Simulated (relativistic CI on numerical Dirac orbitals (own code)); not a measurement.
# Calculated levels, Sg¹⁰²⁺

Computed by Dirac-Coulomb-Breit CI, separate exchange-only KLI orbitals for each configuration, QED by a radiative potential, unscaled Slater integrals (own radial code, finite nucleus).

Configuration list (outside the closed core 1s2): 2s2, 2s.2p, 2p2, 2p.3s, 2p.3p, 2s.3s, 2s.3p, 2s.3d, 2s.4s, 2s.4p, 2s.4d, 2s.4f, 3s2, 3s.3p, 3p2. Levels of other configurations are missing.

```
No.  Configuration  Term  J   E (Ry)    %  Next component (%)  Landé g
  1            2s2    1S  0     0.00   99            1 2p2 3P         
  2          2s.2p   3P°  0    23.34  100                             
  3          2s.2p   3P°  1    26.32   68              32 1P°    1.216
  4            2p2    3P  0    64.58   66               32 1S         
  5          2s.2p   3P°  2   649.30  100                        1.411
  6          2s.2p   1P°  1   660.63   68              32 3P°    1.094
  7            2p2    3P  1   684.01  100                        1.433
  8            2p2    1D  2   684.85   66               34 3P    1.078
  9            2p2    3P  2  1313.23   66               34 1D    1.253
 10            2p2    1S  0  1321.65   67               33 3P         
 11          2s.3s    3S  1  1985.65  100                        1.914
 12          2s.3s    1S  0  1990.94   99          1 2p.3p 3P         
 13          2s.3p   3P°  1  1995.57   66              33 1P°    1.247
 14          2s.3p   3P°  0  1996.14  100                             
 15          2p.3s   3P°  0  2013.40  100                             
 16          2p.3s   3P°  1  2013.62   66              33 1P°    1.248
 17          2p.3p    3D  1  2018.31   74               22 1P    0.579
 18          2p.3p    3P  0  2027.06   66               33 1S         
 19          2s.3p   3P°  2  2182.01  100                        1.444
 20          2s.3p   1P°  1  2182.97   67              33 3P°    1.153
 21          2s.3d    3D  1  2185.45  100                        0.487
 22          2s.3d    3D  2  2185.61   62               37 1D    1.047
 23          2p.3p    3D  2  2207.89   50               33 1D    1.109
 24          2p.3p    3P  1  2208.12   50               30 3S    1.486
 25          2s.3d    3D  3  2226.34  100                        1.286
 26          2s.3d    1D  2  2228.18   62               38 3D    1.046
 27          2p.3s   3P°  2  2645.67  100                        1.428
 28          2p.3s   1P°  1  2646.77   66              33 3P°    1.081
 29          2s.4s    3S  1  2648.32   97          1 2p.3p 3P    1.913
 30          2s.4s    1S  0  2650.34  100
```

Energies count from the lowest computed level; ° marks odd parity.

The mean weight of the leading LS term, summed over parents, in these 30 levels is 81 %, and that of the leading jj configuration (from the same eigenvectors) 100 %, so jj coupling describes them better and the LS labels are nominal.

At this charge energies of transitions that change n are usually good to better than 1 %, and those within a shell (Δn = 0) to a few per cent.

LS names give the leading component of a level, which can be under half, so a name can repeat, a term be missing and a line seem to break the LS rules.

Cost: the calculation behind this took 1.1 s of wall time on one thread (processor not recorded).
